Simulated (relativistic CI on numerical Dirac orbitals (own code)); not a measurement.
## Electric-dipole transitions in Es LIX

These numbers are calculated, not measured: Dirac-Coulomb-Breit CI, KLI orbitals optimised for each configuration, model QED, unscaled Slater integrals (own radial code, finite nucleus).

Configuration list (outside the closed core [Ar] 3d10): 4s²4p⁶4d⁵, 4s²4p⁶4d⁴4f, 4s²4p⁵4d⁶, 4s²4p⁵4d⁵4f, 4s4p⁶4d⁶, 4s4p⁶4d⁵4f, 4s²4p⁶4d⁴5s, 4s²4p⁶4d³4f5s, 4s²4p⁶4d⁴5p, 4s²4p⁶4d⁴5d, 4s²4p⁵4d⁵5s, 4s²4p⁶4d⁴5f, 4p⁶4d⁶4f, 4s²4p⁶4d³5s5p, 4s4p⁶4d⁴4f5s, 4s²4p⁶4d⁴5g, 4s²4p⁶4d⁴6s, 4p⁶4d⁷, 4p⁵4d⁸, 4p⁵4d⁷4f, 4s²4p⁶4d³5s², 4s²4p⁶4d²4f5s², 4s²4p⁵4d³4f5s², 4s4p⁶4d³4f5s². Double excitations out of closed p, d and f shells are left out; levels of such configurations are missing from the list, as are those of other unlisted configurations, and high levels can miss mixing partners. These lack a partner that the ground configuration has and come out too high: 4s²4p⁵4d⁵5s.

```tsv
λ vac (Å)	Lower	Upper	A (s⁻¹)	E lower (Ry)	E upper (Ry)
27.774	4s²4p⁶4d⁵ ²D5/2 [1]	4s²4p⁶4d⁴4f ²F°5/2 [108]	7.25e+12	0.0000	32.8098
27.894	4s²4p⁶4d⁵ ²D5/2 [1]	4s²4p⁶4d⁴4f ²P°3/2 [105]	5.86e+12	0.0000	32.6693
27.908	4s²4p⁶4d⁵ ⁴G7/2 [3]	4s²4p⁶4d⁴4f ²F°7/2 [268]	2.93e+12	6.0180	38.6710
27.955	4s²4p⁶4d⁵ ⁴G7/2 [3]	4s²4p⁶4d⁴4f ²D°5/2 [265]	3.62e+12	6.0180	38.6157
27.957	4s²4p⁶4d⁵ ⁶S5/2 [2]	4s²4p⁶4d⁴4f ⁴P°3/2 [236]	2.86e+12	5.5070	38.1018
28.005	4s²4p⁶4d⁵ ²H11/2 [4]	4s²4p⁶4d⁴4f ²H°11/2 [267]	4.44e+12	6.0879	38.6271
28.026	4s²4p⁶4d⁵ ⁴G7/2 [3]	4s²4p⁶4d⁴4f ⁴D°5/2 [261]	2.06e+12	6.0180	38.5325
28.030	4s²4p⁶4d⁵ ²D5/2 [1]	4s²4p⁶4d⁴4f ²F°7/2 [102]	2.45e+12	0.0000	32.5102
28.045	4s²4p⁶4d⁵ ²D5/2 [7]	4s²4p⁶4d⁴4f ²F°7/2 [279]	2.21e+12	6.5507	39.0435
28.055	4s²4p⁶4d⁵ ⁶S5/2 [2]	4s²4p⁶4d⁴4f ⁶P°5/2 [234]	6.36e+12	5.5070	37.9887
28.106	4s²4p⁶4d⁵ ²F7/2 [8]	4s²4p⁶4d⁴4f ²G°9/2 [283]	2.31e+12	6.7125	39.1347
28.137	4s²4p⁶4d⁵ ²D3/2 [10]	4s²4p⁶4d⁴4f ²F°5/2 [307]	6.25e+12	7.6552	40.0423
28.152	4s²4p⁶4d⁵ ²G9/2 [6]	4s²4p⁶4d⁴4f ²G°9/2 [269]	3.02e+12	6.3434	38.7125
28.155	4s²4p⁶4d⁵ ²H11/2 [4]	4s²4p⁶4d⁴4f ²I°13/2 [257]	1.25e+12	6.0879	38.4536
28.167	4s²4p⁶4d⁵ ²D5/2 [1]	4s²4p⁵4d⁶ ⁴D°7/2 [96]	3.54e+12	0.0000	32.3523
28.186	4s²4p⁶4d⁵ ²F7/2 [8]	4s²4p⁶4d⁴4f ²F°7/2 [279]	2.29e+12	6.7125	39.0435
28.188	4s²4p⁶4d⁵ ²G9/2 [6]	4s²4p⁶4d⁴4f ²F°7/2 [268]	2.67e+12	6.3434	38.6710
28.192	4s²4p⁶4d⁵ ⁶S5/2 [2]	4s²4p⁶4d⁴4f ²F°7/2 [228]	1.54e+12	5.5070	37.8306
28.218	4s²4p⁶4d⁵ ²F7/2 [8]	4s²4p⁵4d⁶ ⁴G°9/2 [276]	2.80e+12	6.7125	39.0064
28.227	4s²4p⁶4d⁵ ²G9/2 [6]	4s²4p⁶4d⁴4f ²H°11/2 [267]	3.02e+12	6.3434	38.6271
28.321	4s²4p⁶4d⁵ ⁴D3/2 [5]	4s²4p⁶4d⁴4f ²D°5/2 [246]	2.59e+12	6.1224	38.2985
28.389	4s²4p⁶4d⁵ ²H11/2 [4]	4s²4p⁶4d⁴4f ²I°13/2 [243]	4.98e+12	6.0879	38.1874
28.451	4s²4p⁶4d⁵ ²H11/2 [4]	4s²4p⁶4d⁴4f ²H°11/2 [237]	2.05e+12	6.0879	38.1171
28.464	4s²4p⁶4d⁵ ²D5/2 [1]	4s²4p⁵4d⁶ ⁴D°7/2 [92]	1.20e+12	0.0000	32.0145
28.495	4s²4p⁶4d⁵ ⁴G7/2 [3]	4s²4p⁶4d⁴4f ²G°9/2 [235]	3.54e+12	6.0180	37.9978
28.558	4s²4p⁶4d⁵ ²H11/2 [4]	4s²4p⁶4d⁴4f ²G°9/2 [235]	1.59e+12	6.0879	37.9978
28.652	4s²4p⁶4d⁵ ²I13/2 [15]	4s²4p⁶4d⁴4f ²K°15/2 [400]	5.81e+12	12.1629	43.9680
28.670	4s²4p⁶4d⁵ ²D5/2 [7]	4s²4p⁶4d⁴4f ²F°7/2 [248]	2.06e+12	6.5507	38.3352
28.680	4s²4p⁶4d⁵ ²G9/2 [6]	4s²4p⁶4d⁴4f ²H°11/2 [237]	2.27e+12	6.3434	38.1171
32.243	4s²4p⁶4d⁵ ²I13/2 [15]	4s²4p⁵4d⁶ ²H°11/2 [316]	1.66e+12	12.1629	40.4252
```

Terms are leading LS components. Brackets give the number of a level in order of energy, since labels repeat. The list gives strong lines, with weight on those to low levels, without lines whose two gauges differ by over a factor of 2.5, among the lowest 400 of 10805 levels, so that lines to higher ones, which can be the strongest, are missing. Levels whose partners in the same complex of configurations lie outside the list can be far off, and so can their lines. Rates are taken at the computed energies, electric ones in the length gauge.

At this charge energies of transitions that change n are usually good to better than 1 %, and those within a shell (Δn = 0) to a few per cent.

LS names give the leading component of a level, which can be under half, so a name can repeat, a term be missing and a line seem to break the LS rules.

Timing: the run behind this took 19 s of wall time on one thread of Intel Xeon Platinum 8259CL (Skylake/Cascade Lake). The host was shared with other jobs.
